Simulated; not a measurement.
Yb II, 69 electrons, occupied as [Kr] 4d10 4f14 5s1.5 5p6 6s1 6p0.5 (fractional occupations, a model configuration).

All-electron calculation, Dirac Kohn-Sham, BP86, spin-unpolarised, spherical densities, finite nucleus; open shells fill j = l - 1/2 first; Fermi nuclear charge, rms radius 5.3108 fm. Program: a radial shooting solver on a logarithmic mesh with Libxc functionals.

Energy parts (eV):
part                      energy
total                 -382995.65
kinetic                425352.66
electron-nucleus      -950238.81
Hartree                149949.05
exchange-correlation    -8058.55

Orbitals (lengths in bohr, moments of r in powers of bohr; r(max) is where P^2 peaks):
orbital	occ.	eigenvalue (eV)	<r^2>	<1/r>	r(max)	small-component weight
1s1/2	2	-61169.28	0.0005300	80.62	0.01237	6.90e-02
2s1/2	2	-10366.38	0.008152	19.47	0.07076	1.55e-02
2p1/2	2	-9889.933	0.005858	19.44	0.05296	1.55e-02
2p3/2	4	-8842.498	0.007071	16.69	0.05938	1.42e-02
3s1/2	2	-2344.534	0.05359	7.135	0.1997	5.03e-03
3p1/2	2	-2133.860	0.04944	7.052	0.1874	4.97e-03
3p3/2	4	-1911.551	0.05619	6.346	0.2007	4.59e-03
3d3/2	4	-1552.331	0.04400	6.234	0.1581	4.47e-03
3d5/2	6	-1503.762	0.04587	6.063	0.1618	4.36e-03
4s1/2	2	-469.6705	0.2691	2.984	0.4556	1.62e-03
4p1/2	2	-384.3721	0.2801	2.874	0.4569	1.54e-03
4p3/2	4	-334.0879	0.3177	2.628	0.4853	1.39e-03
4d3/2	4	-193.6927	0.3564	2.405	0.4861	1.20e-03
4d5/2	6	-184.5447	0.3713	2.345	0.4953	1.16e-03
5s1/2	1.5	-65.3783	1.629	1.111	1.070	3.27e-04
5p1/2	2	-42.1297	2.081	0.9762	1.165	2.57e-04
5p3/2	4	-35.8527	2.442	0.8904	1.254	2.20e-04
4f5/2	6	-14.3359	0.7865	1.760	0.4807	7.13e-04
4f7/2	8	-13.0072	0.8344	1.727	0.4863	6.93e-04
6s1/2	1	-10.6622	12.94	0.3713	2.969	4.21e-05
5d3/2	0	-8.7481	7.388	0.5287	1.805	7.70e-05
5d5/2	0	-8.3799	7.894	0.5102	1.865	7.17e-05
6p1/2	0.5	-6.8926	19.74	0.2978	3.668	2.74e-05
6p3/2	0	-6.3457	22.23	0.2799	3.923	2.49e-05

The highest occupied level is 6p1/2 at -6.893 eV. The configuration is held as typed, so some empty levels lie below it. Summed over all electrons, <r^2> = 57.54 bohr^2, which gives a Langevin (diamagnetic) susceptibility term of -45.6 x 10^-6 cm^3/mol. The density falls to 0.001 e/bohr^3 at r = 4.67 bohr. The electron density at the nucleus is 1.027e+06 e/bohr^3.

Time and hardware: the run behind this took 5.4 s of wall time on one thread (processor not recorded).
